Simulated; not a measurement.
Results of a calculation; reference values are marked as such.
Pr I, 59 electrons, occupied as [Xe] 4f1 5d2 6s2 (not the ground configuration). Level of theory: scalar-relativistic Kohn-Sham, SCAN, spin-unpolarised, spherical densities, finite nucleus; meta-GGA in the generalised Kohn-Sham scheme; Fermi nuclear charge, rms radius 4.8919 fm (a radial shooting solver on a logarithmic mesh with Libxc functionals).

Unscreened Slater integrals over Kohn-Sham orbitals (cm^-1).

F0(5d,5d): 75476
F2(5d,5d): 37971
F4(5d,5d): 24719
F0(5d,6s): 55868
G2(5d,6s): 15960
F0(5d,4f): 98233
F2(5d,4f): 25350
F4(5d,4f): 12576
G1(5d,4f): 12349
G3(5d,4f): 9893.1
G5(5d,4f): 7521.0
F0(5d,5p): 89981
F2(5d,5p): 41701
G1(5d,5p): 47838
G3(5d,5p): 29397
F0(6s,6s): 48122
F0(6s,4f): 62707
G3(6s,4f): 2177.2
F0(6s,5p): 60126
G1(6s,5p): 4149.2
F0(4f,4f): 211110
F2(4f,4f): 100120
F4(4f,4f): 62769
F6(4f,4f): 45145
F0(4f,5p): 140190
F2(4f,5p): 50924
G2(4f,5p): 27388
G4(4f,5p): 21131
F0(5p,5p): 118040
F2(5p,5p): 63628

Derived for the open shells (J is the average intra-shell exchange parameter used in DFT+U). 4f: F4/F2 = 0.627, F6/F2 = 0.451, J = (286 F2 + 195 F4 + 250 F6)/6435 = 8106 cm^-1. 5d: Racah B = F2/49 - 5 F4/441 = 494.7 cm^-1, C = 35 F4/441 = 1962 cm^-1, C/B = 3.97, F4/F2 = 0.651, J = (F2 + F4)/14 = 4478 cm^-1.

Timing: the calculation behind this took 0.15 s (wall time) on one thread (processor not recorded).
